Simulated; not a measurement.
Gas-phase electronic energies from the program, PBE0-D4/def2-TZVP geometries. CCSD(T)/CBS is the MP2 limit (def2-TZVPP, def2-QZVPP) plus CCSD(T) − MP2 in def2-TZVPP, frozen cores. This one scheme is used for every species. DFT in def2-TZVPP. def2 core potentials past Kr. For In outer-core shells are correlated without core-valence functions, which leaves a few kJ/mol of doubt a bond.

Consider the formal exchange of groups at the In–N bond: `[NH2][InH2]` + `CCC` → `C[CH](C)[InH2]` + NH₃.

```csv
level,ΔE (kcal/mol)
LDA (SPW92),15.1
PBE-QIDH,14.8
CAM-B3LYP,17.7
CCSD(T)/def2-SVP,16.0
```

(1) What does CCSD(T)/CBS give? (Best estimate.)

Largest T1 diagnostic among the species: 0.016.

Results:

(1) The calculation gave: +14.2 kcal/mol. The listed levels differ from it by 0.9, 0.6, 3.5, 1.8 kcal/mol.

At CCSD(T), def2-SVP lies +1.8 kcal/mol from the extrapolated value and def2-TZVPP +0.1 kcal/mol. In def2-TZVPP, CCSD(T) changes the Hartree–Fock value by −4.3 kcal/mol (the triples alone add −0.5 kcal/mol) and MP2 changes it by −4.9 kcal/mol.

CCSD(T)/CBS has its own doubt, a few kJ/mol and more with outer-core shells, so smaller differences from it don't rank the levels.

Wall times of runs on species here (4 to 13 atoms): CCSD(T)/def2-SVP single point (4 runs), 0.51 to 16 s each; PBE0-D4/def2-TZVP vibrational analysis (4 runs), 7.5 s to 10 min each. They ran on 2 threads of AMD EPYC 7R13 (where recorded). Some hosts were shared, and the program was a development build.
